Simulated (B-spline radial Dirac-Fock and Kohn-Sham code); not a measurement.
**Magnetic form factor of the 5d shell of Lr²⁷⁺**

System: the Lr²⁷⁺ ion in the configuration [Xe] 4f14 5d8.

Input file task.json (cfg lists n, l and occupation; rrms is the nuclear radius in fm):

```json
{"items": [{
  "Z": 103,
  "q": 27,
  "cfg": [[1, 0, 2], [2, 0, 2], [2, 1, 6], [3, 0, 2], [3, 1, 6], [3, 2, 10], [4, 0, 2], [4, 1, 6], [4, 2, 10], [4, 3, 14], [5, 0, 2], [5, 1, 6], [5, 2, 8]],
  "A": 266,
  "rrms": 5.9465,
  "do": ["scatter"],
  "s": [0.0, 0.05, 0.1, 0.15, 0.2, 0.25, 0.3, 0.35, 0.4, 0.45, 0.5, 0.6, 0.7, 0.8, 0.9, 1.0, 1.1, 1.2, 1.4, 1.6, 1.8, 2.0, 2.5, 3.0, 3.5, 4.0, 5.0, 6.0],
  "pz": [0, 0.1, 0.2, 0.3, 0.4, 0.5, 0.6, 0.8, 1.0, 1.2, 1.4, 1.6, 1.8, 2.0, 2.5, 3.0, 4.0, 5.0, 7.0, 10.0, 15.0, 20.0, 30.0, 40.0, 60.0, 100.0],
  "hv_scatter": [2000, 5000, 8047.8, 10000, 17479.3, 20000, 100000, 500000]
}]}
```

Command: `python xray_run.py task.json out`

Level of theory: configuration-average Dirac-Fock orbitals; a B-spline atomic structure program. ⟨j_K⟩ is the integral of the 5d radial density with the spherical Bessel function j_K(4πsr), s = sin θ/λ.

```
s (Å⁻¹)     ⟨j0⟩     ⟨j2⟩    ⟨j4⟩
      0   1.0000   0.0000  0.0000
   0.05   0.9918   0.0033  0.0000
    0.1   0.9674   0.0129  0.0001
   0.15   0.9280   0.0284  0.0003
    0.2   0.8750   0.0488  0.0009
   0.25   0.8106   0.0729  0.0020
    0.3   0.7372   0.0995  0.0041
   0.35   0.6575   0.1270  0.0071
    0.4   0.5743   0.1540  0.0115
   0.45   0.4903   0.1791  0.0172
    0.5   0.4081   0.2013  0.0243
    0.6   0.2573   0.2328  0.0425
    0.7   0.1351   0.2440  0.0644
    0.8   0.0476   0.2348  0.0874
    0.9  -0.0053   0.2088  0.1083
      1  -0.0286   0.1717  0.1243
    1.1  -0.0298   0.1297  0.1334
    1.2  -0.0173   0.0886  0.1349
    1.4   0.0214   0.0246  0.1170
    1.6   0.0495  -0.0062  0.0824
```

Radial moments of the shell: ⟨r²⟩ = 0.4479, ⟨r⁴⟩ = 0.2799, ⟨r⁶⟩ = 0.2240 in powers of bohr.

Values without a named source are computed, but for edge energies of neutral atoms, which are taken from tables.
